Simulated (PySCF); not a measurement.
Computed vibrations of Yb(CCH)3

Yb(CCH)3 (singlet in the valence; each metal's 4f electrons, 13 of them, lie in its core potential, out of spins and levels). PySCF 2.14.0, RKS PBE, Yb lcecp-1-SVP with ECP59, C def2-SVP, H def2-SVP; non-relativistic Hamiltonian with scalar-relativistic core potentials where named; density fitting; no spin-orbit coupling. Central differences of gradients.

```xyz
10

Yb    0.0000    0.0000    0.0000
C     2.2851    0.0000    0.0000
C     3.5268    0.0000    0.0000
H     4.6112    0.0000    0.0000
C    -1.1425    1.9789    0.0000
C    -1.7634    3.0543    0.0000
H    -2.3056    3.9934    0.0000
C    -1.1425   -1.9789    0.0000
C    -1.7634   -3.0543    0.0000
H    -2.3056   -3.9934    0.0000
```

Run from Python with OMP_NUM_THREADS=4. Where DIIS fails, smearing, a level shift and second-order steps follow.
It took 100 s on 4 threads of Arm Neoverse V1, with other jobs on the host.

**Question.** What are the harmonic wavenumbers and infrared intensities?

**Answer.** Modes are labelled in D3h; negative numbers are unstable modes, those under 60 cm⁻¹ near the noise; a finer grid moves soft modes by up to 10 cm⁻¹.
```
cm⁻¹  km/mol  symmetry
  14    12.2      a2''
  45     0.4        e'
  45     0.4        e'
 115   121.2      a2''
 117     0.0       e''
 117     0.0       e''
 122     0.0       a2'
 202    18.6        e'
 202    18.6        e'
 368     0.0       a1'
 380   155.2        e'
 380   155.2        e'
 691     0.0       a2'
 692    47.9        e'
 692    47.9        e'
 712     0.0       e''
 712     0.0       e''
 712    88.9      a2''
1984   146.0        e'
1984   146.0        e'
1987     0.0       a1'
3367    37.5        e'
3367    37.5        e'
3367     0.0       a1'
```

**Question.** Is this a minimum?

**Answer.** Yes, within the noise of the softest modes. Ideal gas at 298.15 K and 1 bar: S = 456.9 J/(mol K), Cp = 145.9 J/(mol K), H − H(0 K) = 31.4 kJ/mol (rigid rotor, harmonic modes, spin degeneracy alone, that of the 4f electrons in the core included; the modes under 60 cm⁻¹ make these uncertain).

An lcecp potential fixes the number of 4f electrons, so in runs with it no electron can move into or out of that shell.
